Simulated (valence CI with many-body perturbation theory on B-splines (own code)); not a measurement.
**Which ion has this spectrum?**

A relativistic CI+MBPT calculation for an atom or ion with 14 electrons gives these levels (× 10³ cm⁻¹):

```csv
J,Parity,E,g
0,even,0.00,
1,even,15049,1.48
2,even,15149,1.14
2,odd,17450,1.46
1,odd,17708,1.02
2,odd,17753,0.75
1,odd,18420,0.91
1,even,20217,0.46
2,even,20316,1.08
2,odd,21005,1.27
3,odd,21039,1.08
3,even,23414,1.31
2,even,23599,1.03
2,even,30311,1.30
```

The energies are calculated, and their last digits are not significant.

(1) Which is it?
A. Md87+
B. Lr89+
C. Fm86+
D. No88+

## Answers

(1) B. Lr89+, ground level (3s^2 3p1/2^2) J=0.

Run time: a run of the calculation behind this took 1.9 min of wall time on one thread of Arm Neoverse V2. The host was shared with other jobs.
